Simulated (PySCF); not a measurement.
**Removing the step error of a finite difference**

System: CH$_{7}$GaP$_{2}$ (SMILES [CH3][Ga]([PH2])[PH2]), singlet, at a GFN2-xTB geometry (such geometries of metal compounds can be far from the true shape). Level: HF/6-31G, polarisability in PySCF. Sums are taken with unrounded values, so a last digit can differ.

Second differences of the energy in a field along z gave a polarisability along z of 82.773 bohr³ at step 0.02 and 85.104 bohr³ at step 0.05 (atomic units).

### Question
Extrapolate to zero step.

### Answer
The leading error of a symmetric difference goes as h², so A(h) = A0 + c h². Then c = (85.104 - (82.773))/(0.05² - 0.02²) = 1110 (atomic units) and A0 = 82.773 - c × 0.02² = 82.329 bohr³. The analytic value from the same program and level is 82.374 bohr³: the smaller step missed it by 0.399, the extrapolation by -0.045.
